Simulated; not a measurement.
Charge is removed step by step from the 6p down level of Cm, starting from [Hg] 5f7 6p(up 3, down 3) 6d1 7s2. All-electron calculation, scalar-relativistic Kohn-Sham, LDA (Slater exchange, Perdew-Wang correlation), spin-polarised, spherical densities, finite nucleus; open shells are filled with parallel spins first (spin-orbit coupling, left out, can overturn this in heavy ions); Fermi nuclear charge, rms radius 5.8153 fm. Program: a radial shooting solver on a logarithmic mesh with Libxc functionals.

removed (e)  E - E(0) (eV)  eigenvalue (eV)  E minus straight line (eV)
0                    0.000          -24.207                       0.000
0.25                 6.309          -26.372                      -0.861
0.5                 13.175          -28.659                      -1.165
0.75                20.625          -31.042                      -0.885
1                   28.680          -33.503                       0.000

Removing the whole electron costs 28.680 eV by Delta-SCF, against 24.207 eV from minus the eigenvalue at the starting occupation. Slater's transition state (half an electron removed) gives 28.659 eV. Integrating minus the eigenvalue over the occupation (Janak's theorem) gives 28.724 eV. In this scalar-relativistic scheme the density is built from large components alone, so the theorem holds only approximately. The mean slope of the eigenvalue, de/dn, is 9.30 eV per electron.

Time and hardware: 5 timed runs behind this took 0.27 to 0.29 s of wall time each (median 0.28 s), on one thread (processor not recorded).
